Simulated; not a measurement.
In(H)(OH)2(NH3) (H6InNO2), SMILES N.[OH][InH][OH] (of its parts, which are bonded in the computed structure), neutral, multiplicity 1.

Geometry optimised at B3LYP-D3(BJ)/def2-SVP. The structure was generated by enumeration; whether it is a known compound was not checked. The def2 effective core potentials stand for the cores of In; spin–orbit coupling is left out. The values are those of a single conformer.

Two levels are set side by side: PBE/def2-SVPD and CAM-B3LYP/def2-SVPD. Energy differences of separate SCF runs at the same geometry; the states with an electron removed or added have multiplicity 2 and 2. Differences are taken from unrounded values.

```json
[
 {"quantity": "vertical ionisation energy (eV)", "CAM-B3LYP": "9.99"},
 {"quantity": "vertical singlet–triplet gap (eV)", "CAM-B3LYP": "5.70"}
]
```

Task: What does PBE give, and how far is it from CAM-B3LYP? (An estimate is asked for; the answer gives what the named calculation found.)

Result: 
| quantity | PBE | PBE minus CAM-B3LYP |
|---|---|---|
| vertical ionisation energy (eV) | 9.14 | -0.85 |
| vertical singlet–triplet gap (eV) | 4.73 | -0.96 |
